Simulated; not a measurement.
Values are calculated unless marked as measured or tabulated.
Pm+, 60 electrons, occupied as [Xe] 4f5 6s1. Code: a radial shooting solver on a logarithmic mesh with Libxc functionals. Model: Dirac Kohn-Sham, PBE, spin-unpolarised, spherical densities, point nucleus; open shells are shared between the two j in proportion to 2j + 1.

Radial electron density D(r) = 4 pi r^2 rho(r):

| r (bohr) | D(r) (e/bohr) |
|---|---|
| 0.003801 | 26.66 |
| 0.005192 | 39.33 |
| 0.007037 | 54.19 |
| 0.009537 | 69.13 |
| 0.01293 | 79.91 |
| 0.01766 | 82.20 |
| 0.02393 | 76.51 |
| 0.03243 | 72.62 |
| 0.04396 | 82.57 |
| 0.06005 | 101.9 |
| 0.08138 | 103.7 |
| 0.1103 | 84.66 |
| 0.1495 | 81.79 |
| 0.2042 | 92.99 |
| 0.2768 | 67.10 |
| 0.3751 | 37.10 |
| 0.5084 | 41.96 |
| 0.6945 | 35.35 |
| 0.9412 | 17.35 |
| 1.276 | 10.44 |
| 1.729 | 6.485 |
| 2.362 | 2.355 |
| 3.201 | 0.7197 |
| 4.338 | 0.3071 |
| 5.879 | 0.09114 |
| 8.032 | 0.009743 |
| 10.89 | 0.0002857 |

D(r) has 4 maxima, at r = 0.0162, 0.0716, 0.201, 0.555 bohr, and minima at 0.0314, 0.132, 0.400 bohr, inside which lie 2.02, 11.16, 29.15 electrons.

Timing: the run behind this took 0.17 s on one thread of Arm Neoverse V2. The host was shared with other jobs, which can slow a run.
